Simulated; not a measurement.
Consider the substitution at a C–C bond: `CC1(Cl)CB1F` + `O[SiH2][SeH]` → `C[Se][SiH2]O` + `FB1CC1Cl`.

Computed with an electronic-structure code on PBE0-D4/def2-TZVP structures; ΔE is electronic, products minus reactants. CCSD(T)/CBS is the MP2 limit (def2-TZVPP, def2-QZVPP) plus CCSD(T) − MP2 in def2-TZVPP, frozen cores. DFT in def2-TZVPP. B3LYP here is the variant with VWN-RPA as its local correlation; programs differ in this. For Se outer-core shells are correlated without core-valence functions, which leaves a few kJ/mol of doubt a bond. Scalar relativity is left out up to krypton. One conformer a species, not always the lowest.

`CC1(Cl)CB1F`:

Cartesian coordinates in Å:
```
C 0.514 -1.143 -0.677
C 0.305 -0.046 0.321
Cl 0.939 -0.439 1.936
C -1.088 0.686 0.359
B 0.188 1.455 0.090
F 0.790 2.602 -0.067
H 1.577 -1.354 -0.806
H 0.011 -2.060 -0.358
H 0.109 -0.849 -1.649
H -1.607 0.758 1.311
H -1.741 0.390 -0.459
```

`O[SiH2][SeH]`:

Z-matrix (Å, degrees):
```
Si
Se 1 2.282
O 1 1.641 2 113.4
H 1 1.477 2 107.8 3 116.2
H 1 1.484 2 106.6 3 -123.6
H 2 1.468 1 92.5 3 97.5
H 3 0.959 1 117.7 2 -46.2
```

`C[Se][SiH2]O`:

Z-matrix (Å, degrees):
```
C
Se 1 1.959
H 1 1.088 2 109.8
H 1 1.088 2 110.2 3 -122.4
H 1 1.088 2 106.5 3 118.7
Si 2 2.251 1 96.6 3 59.9
O 6 1.649 2 110.4 1 -62.2
H 6 1.484 2 105.3 1 176.8
H 6 1.490 2 111.0 1 57.4
H 7 0.958 6 116.6 2 140.6
```

`FB1CC1Cl`:

```xyz
8

F     1.377    0.797   -1.686
B     0.702    0.337   -0.670
C     0.170   -0.856    0.092
C    -0.337    0.598    0.405
Cl   -1.984    1.030   -0.041
H     0.682   -1.336    0.920
H    -0.521   -1.524   -0.420
H    -0.090    0.953    1.399
```

```tsv
level	ΔE (kJ/mol)	difference from CCSD(T)/CBS
PBE-D4	21.5	-2.4
r2SCAN-D4	24.0	0.1
PBE0-D4	22.8	-1.1
B3LYP-D4	20.6	-3.3
ωB97X-V	23.1	-0.8
ωB97M-V	23.5	-0.4
B2PLYP	21.3	-2.6
PBE	21.0	-2.9
r2SCAN	23.8	-0.1
PBE0	22.4	-1.5
B3LYP	19.9	-4.0
HF/def2-TZVPP	21.5	-2.4
MP2/def2-TZVPP	23.7	-0.2
SCS-MP2/def2-TZVPP	22.1	-1.8
CCSD/def2-TZVPP	23.3	-0.6
CCSD(T)/def2-TZVPP	23.6	-0.3
HF/def2-QZVPP	21.3	-2.6
MP2/def2-QZVPP	23.8	-0.1
SCS-MP2/def2-QZVPP	22.1	-1.8
HF/CBS(def2)	21.3	-2.6
MP2/CBS(def2)	23.9	0.0
CCSD/CBS(def2)	23.5	-0.4
CCSD(T)/CBS	23.9	0
```

Largest T1 diagnostic among the species: 0.012.

CCSD(T)/CBS has its own doubt, a few kJ/mol and more with outer-core shells, so smaller differences from it don't rank the levels.

Wall times of runs on species here (7 to 11 atoms): PBE-D4/def2-TZVPP single point (4 runs), 2 to 3.2 s each; B3LYP-D4/def2-TZVPP single point (4 runs), 3.7 to 6 s each; wB97X-V/def2-TZVPP single point (4 runs), 6.5 to 10 s each; wB97M-V/def2-TZVPP single point (4 runs), 9.5 to 15 s each; PBE0-D4/def2-TZVP relaxation (4 runs), 23 to 61 s each; PBE0-D4/def2-TZVP vibrational analysis (3 runs), 97 s to 2.5 min each. They ran on 2 to 4 threads of Arm Neoverse V1 or Arm Neoverse V2 (where recorded). Some hosts were shared with other jobs. The program was a development build.
